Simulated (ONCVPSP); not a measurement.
**How hard is this Th ONCV potential?**

ONCVPSP 4.0.1 input, shortened (lines: element, Z, core and valence counts, functional; n l f; lmax; l rc ep ncon nbas qcut; lloc lpopt rc5 dvloc0; l nproj debl; icmod fcfact rcfact), PBE, fully relativistic:

```
  Th 90.00   13    3        4      upf
    1    0    2.00
    2    0    2.00
    2    1    6.00
    3    0    2.00
    3    1    6.00
    3    2   10.00
    4    0    2.00
    4    1    6.00
    4    2   10.00
    4    3   14.00
    5    0    2.00
    5    1    6.00
    5    2   10.00
    6    0    2.00
    6    1    6.00
    6    2    1.00
    3
    0    2.65    0.00    5    8    4.80
    1    2.55    0.00    3    7    4.30
    2    3.65    0.00    4    9    4.30
    3    3.65    0.45    5    9    3.30
    4    5    2.55    3.00
    0    3    0.60
    1    2    1.40
    2    2    3.70
    3    2    1.40
    3    4.75    1.00
```

Open shells are filled in proportion to 2j + 1.

In the s channel the program set the typed energies aside and used -2.494, 0.050, 0.650 Ha. In the p channel the program set the typed energies aside and used -1.582, 0.250 Ha (j = l + 1/2; the other j can differ). In the d channel the program set the typed energies aside and used -0.826, 0.050 Ha (j = l + 1/2; the other j can differ). In the f channel the program set the typed energies aside and used -0.933, 0.050 Ha (j = l + 1/2; the other j can differ).

Question: For each optimised wave give the share of its norm inside rc, the residual kinetic energy above qcut (Ha) and the cutoffs (Ha) for errors of 10, 1, 0.1 and 0.01 mHa per electron.

Answer:

```tsv
wave	norm inside rc	residual KE	10 mHa	1 mHa	0.1 mHa	0.01 mHa
6s	0.978	3.7e-05	6.9	9.0	11.1	21.5
s projector 2	0.083	5.2e-05	6.2	8.9	11.2	21.9
s projector 3	0.075	1.0e-04	6.8	9.5	11.7	18.7
6p j=3/2	0.863	2.6e-05	3.0	5.9	8.2	21.4
p projector 2 j=3/2	0.089	1.2e-04	3.5	6.8	9.7	30.3
6p j=1/2	0.930	7.3e-06	4.0	5.1	6.1	8.5
p projector 2 j=1/2	0.121	9.1e-05	4.0	5.3	9.1	31.6
6d j=5/2	0.875	3.7e-09	3.5	4.8	5.9	6.8
d projector 2 j=5/2	0.157	4.9e-08	3.5	4.7	5.8	6.6
6d j=3/2	0.894	1.3e-08	3.7	5.0	6.2	7.1
d projector 2 j=3/2	0.164	2.5e-08	3.7	5.0	6.2	7.1
f projector 1 j=7/2	0.990	5.7e-02	15.2	24.4	26.8	32.7
f projector 2 j=7/2	0.276	1.4e-01	16.9	29.3	32.9	35.9
f projector 1 j=5/2	0.992	5.9e-02	16.2	24.5	26.8	32.8
f projector 2 j=5/2	0.278	1.5e-01	17.5	29.5	33.0	36.0
```

The occupied waves need 9.0 Ha and 11 Ha for 1 and 0.1 mHa. The cutoffs count occupied waves only; projector 2 of the f channel, the hardest unoccupied one, needs 29 Ha at the loose tolerance. 1 of 4 tests not solved or not reliable.

Time and hardware: the ONCVPSP run behind this took 9.8 s (wall time) on one thread (processor not recorded).
